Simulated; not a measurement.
The numbers below are computed, except where a source is named.
Bh II, configuration [Hg] 5f14 6p5.5 6d4.5 7s2 (fractional occupations, a model configuration). Code: a radial shooting solver on a logarithmic mesh with Libxc functionals. Model: scalar-relativistic Kohn-Sham, LDA (Slater exchange, Perdew-Wang correlation), spin-polarised, spherical densities, point nucleus; open shells are filled with parallel spins first (spin-orbit coupling, left out, can overturn this in heavy ions).

Unscreened Slater integrals over Kohn-Sham orbitals (cm^-1). They are taken over the spin-up orbitals. Empty in this configuration: 7p.

F0(6d,6d): 99382
F2(6d,6d): 52499
F4(6d,6d): 34895
F0(6d,7s): 83775
G2(6d,7s): 31513
F0(6d,5f): 125130
F2(6d,5f): 36345
F4(6d,5f): 18033
G1(6d,5f): 14153
G3(6d,5f): 11971
G5(6d,5f): 9431.5
F0(6d,6p): 116110
F2(6d,6p): 55295
G1(6d,6p): 60693
G3(6d,6p): 38075
F0(6d,7p): 64125
F2(6d,7p): 23822
G1(6d,7p): 13529
G3(6d,7p): 10290
F0(7s,7s): 75493
F0(7s,5f): 96001
G3(7s,5f): 4509.9
F0(7s,6p): 91463
G1(7s,6p): 10771
F0(7s,7p): 60882
G1(7s,7p): 31294
F0(5f,5f): 238950
F2(5f,5f): 120570
F4(5f,5f): 79769
F6(5f,5f): 59016
F0(5f,6p): 173790
F2(5f,6p): 71539
G2(5f,6p): 38322
G4(5f,6p): 29671
F0(5f,7p): 69399
F2(5f,7p): 9654.9
G2(5f,7p): 2315.7
G4(5f,7p): 2080.2
F0(6p,6p): 149050
F2(6p,6p): 81663
F0(6p,7p): 67268
F2(6p,7p): 15791
G0(6p,7p): 2598.7
G2(6p,7p): 3621.3
F0(7p,7p): 53362
F2(7p,7p): 29228

Derived for the open shells (J is the average intra-shell exchange parameter used in DFT+U). 6p: J = F2/5 = 16330 cm^-1. 6d: Racah B = F2/49 - 5 F4/441 = 675.8 cm^-1, C = 35 F4/441 = 2769 cm^-1, C/B = 4.10, F4/F2 = 0.665, J = (F2 + F4)/14 = 6242 cm^-1.

The calculation behind this needed 0.63 s of wall time on one thread (processor not recorded).
